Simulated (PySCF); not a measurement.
PySCF input:

```python
from pyscf import gto, scf, mp, cc as ccmod

mol = gto.M(
    atom='''
    Si    0.02140107    1.02022011    0.84664514
    H    -0.40794717    1.93007904   -0.32552620
    Si    0.00549076   -0.85528764   -0.60906971
    H     0.94334175   -0.85267924   -1.79613590
    H    -1.29793525   -1.23844494   -1.27462855
    H     0.38605502   -2.14800945    0.07023460
    ''',
    basis='cc-pvdz',
    charge=-1,
    spin=1,
    verbose=4,
)

mf = scf.UHF(mol)
mf.conv_tol = 1e-10
mf.max_cycle = 100
mf.kernel()
mo, _, stable, _ = mf.stability(return_status=True)
if not stable:
    mf.kernel(mf.make_rdm1(mo, mf.mo_occ))
mp2 = mp.MP2(mf, frozen=10).run()
cc = ccmod.CCSD(mf, frozen=10)
cc.max_cycle = 100
cc.kernel()
et = cc.ccsd_t()
print(f'E(CCSD(T)) = {cc.e_tot + et:.9f}')
```

### Question
Which total energy does the run end on?

### Answer
-580.40058 Eh (CCSD(T)/cc-pVDZ).
